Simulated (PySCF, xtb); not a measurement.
Al2(mu-F)2(H)4 (Al2F2H4), SMILES [F][AlH2].[F][AlH2] (of the two monomers; the molecule is their bridged dimer), neutral, multiplicity 1.

GFN2-xTB in xtb 6.7.1 at its own geometry gives an orbital gap of 5.70 eV and a dipole moment of 0.00 D.

Geometry optimised at ωB97X-D3(BJ)/def2-SVP. The isomer is the one that the SMILES or the coordinates give; other isomers of the formula were not compared.

Problem. What does HF/def2-TZVP run with PySCF give? (An estimate is asked for; the answer gives what the named calculation found.)

Solution. gap 13.91 eV (levels -11.94 and 1.97 eV), dipole 0.00 D.
